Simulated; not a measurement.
Reactions of CHCl2NOSi (`O=C=N[SiH](Cl)Cl`).

Isolated molecules relaxed with PBE0-D4/def2-TZVP; ΔE leaves out vibrations. CCSD(T)/CBS adds triple-zeta CCSD(T) − MP2 to the extrapolated MP2 energy (def2 sets, frozen cores). This one scheme is used for every species, atoms too. DFT in def2-TZVPP. Open shells (•) are unrestricted, without spin–orbit coupling. Spin–orbit coupling would lower the free atoms: a little for Cl. Each species was taken in one conformer, which may not be the lowest.

```json
{"reaction": "`O=C=N[SiH](Cl)Cl` + H₂ → `Cl[SiH2]Cl` + `N=C=O`", "ωB97M-V (kJ/mol)": "77", "HF/CBS(def2) (kJ/mol)": "70"}
{"reaction": "`O=C=N[SiH](Cl)Cl` + H–F → `F[SiH](Cl)Cl` + `N=C=O`", "ωB97M-V (kJ/mol)": "-50", "HF/CBS(def2) (kJ/mol)": "-53"}
{"reaction": "`O=C=N[SiH](Cl)Cl` + `O[SiH2]S` → `O[SiH2]S[SiH](Cl)Cl` + `N=C=O`", "ωB97M-V (kJ/mol)": "25", "HF/CBS(def2) (kJ/mol)": "59"}
{"reaction": "`O=C=N[SiH](Cl)Cl` + `N[SiH](O)O` → `O[SiH](O)N[SiH](Cl)Cl` + `N=C=O`", "ωB97M-V (kJ/mol)": "17", "HF/CBS(def2) (kJ/mol)": "32"}
{"reaction": "`O=C=N[SiH](Cl)Cl` + CH₄ → `C[SiH](Cl)N=C=O` + HCl", "ωB97M-V (kJ/mol)": "92", "HF/CBS(def2) (kJ/mol)": "97"}
{"reaction": "`O=C=N[SiH](Cl)Cl` + CH₃SH → `CS[SiH](Cl)Cl` + `N=C=O`", "ωB97M-V (kJ/mol)": "30", "HF/CBS(def2) (kJ/mol)": "59"}
{"reaction": "`O=C=N[SiH](Cl)Cl` + H–F → `O=C=N[SiH](F)Cl` + HCl", "ωB97M-V (kJ/mol)": "-50", "HF/CBS(def2) (kJ/mol)": "-67"}
{"reaction": "`O=C=N[SiH](Cl)Cl` + H₂ → `O=C=N[SiH2]Cl` + HCl", "ωB97M-V (kJ/mol)": "82", "HF/CBS(def2) (kJ/mol)": "62"}
{"reaction": "`O=C=N[SiH](Cl)Cl` → Cl• + `O=C=N[SiH]Cl`•", "ωB97M-V (kJ/mol)": "485", "HF/CBS(def2) (kJ/mol)": "361"}
{"reaction": "`O=C=N[SiH](Cl)Cl` + CH₃OH → `CO[SiH](Cl)Cl` + `N=C=O`", "ωB97M-V (kJ/mol)": "-22", "HF/CBS(def2) (kJ/mol)": "-15"}
```

(1) Give the CCSD(T)/CBS values in the same order. (Estimate.)

Largest T1 diagnostic: 0.018, for `N=C=O`.

Answers

(1) The calculation gave: 79, -44, 25, 19, 92, 29, -47, 81, 482, -20 kJ/mol.

Wall times of runs on species here (2 to 12 atoms): PBE0-D4/def2-TZVPP single point (20 runs), 0.05 to 9.5 s each on 2 to 4 threads, plus one NVIDIA H100 GPU for 2 of the runs; PBE0-D4/def2-TZVP vibrational analysis (18 runs), 0.15 s to 8.4 min each on 2 to 4 threads. They ran on various AMD EPYC, Arm Neoverse and Intel Xeon processors (where recorded). Some hosts and some GPUs were shared with other jobs. The program was a development build.
